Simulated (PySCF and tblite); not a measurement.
CF3CH(OH)CH3, C₃H₅F₃O, numbered as in [CH3:1][C@H:2]([OH:3])[C:4]([F:5])([F:6])[F:7].

Search: ETKDG and KDG, MMFF94s, GFN2-xTB, 90 starts; geometries at PBE0-D3(BJ)/def2-SVP. Free energies are B3LYP-D3(BJ)/def2-TZVP (IEF-PCM, chloroform) single points with GFN2-xTB rigid-rotor and vibrational terms (modes under about 100 cm⁻¹ blended into free rotors). Symmetry numbers and mirror images are counted. Conformers within 3 kcal/mol (GFN2-xTB free energy) were kept, 8 at most. Couplings: B3LYP/pcJ-1 (gas phase; spin-dipole term only for pairs with B, N, F, Si or P). Couplings are for ¹³C, ¹⁹F, ¹H, ¹⁷O. Programs: PySCF with density fitting and tblite.

Torsions listed: C1–C2–O3–H3.

| conformer | shape | weight % |
| --- | --- | --- |
| 1 | -179° | 65.2 |
| 2 | -60° | 34.8 |

Question: Give the couplings in each conformer and the averages at 298.15 K (pairs that fast motion interchanges averaged).

Answer: 
```csv
coupling,pairs,1,2,average (Hz)
"¹J(C1,C2)",1,41.7,38.3,40.5
"²J(C1,O3)",1,-10.8,0.0,-7.0
"³J(C1,F5)",3,1.5,1.5,1.5
"¹J(C1,H1)",3,136.4,135.0,135.9
"²J(C1,H2)",1,-2.3,-2.0,-2.2
"³J(C1,H3)",1,10.2,1.0,7.0
"¹J(C2,O3)",1,21.1,21.4,21.2
"¹J(C2,C4)",1,64.2,64.5,64.3
"²J(C2,F5)",3,32.8,33.0,32.9
"²J(H1,C2)",3,-4.0,-3.8,-3.9
"¹J(C2,H2)",1,146.7,151.5,148.3
"²J(C2,H3)",1,-2.6,-3.2,-2.8
"²J(O3,C4)",1,-1.1,-1.1,-1.1
"³J(O3,F5)",3,3.4,1.9,2.9
"³J(H1,O3)",3,-6.1,-2.3,-4.8
"²J(H2,O3)",1,-3.1,-15.0,-7.3
"¹J(O3,H3)",1,-72.7,-71.5,-72.3
"¹J(C4,F5)",3,-346.7,-347.3,-346.9
"³J(H1,C4)",3,5.3,4.8,5.2
"²J(H2,C4)",1,-1.6,-4.6,-2.7
"³J(H3,C4)",1,1.2,1.2,1.2
"⁴J(H1,F5)",9,0.9,1.1,1.0
"³J(H2,F5)",3,6.6,5.9,6.4
"⁴J(H3,F5)",3,-1.1,-0.8,-1.0
"²J(H1,H1)",3,-14.1,-14.3,-14.2
"³J(H1,H2)",3,7.2,7.4,7.3
"⁴J(H1,H3)",3,1.2,-0.5,0.6
"³J(H2,H3)",1,1.1,17.5,6.8
```

Only couplings over up to 4 bonds are listed; longer-range ones, if any, are left out.

Computed couplings to fluorine can be off by tens of per cent at such levels.

F–F couplings are left out: such levels miss them by tens of Hz and can give the wrong sign.

Run time: the calculation behind this (12 atoms in its input) took 2.2 min on one thread of Arm Neoverse V1. The host was shared with other jobs.
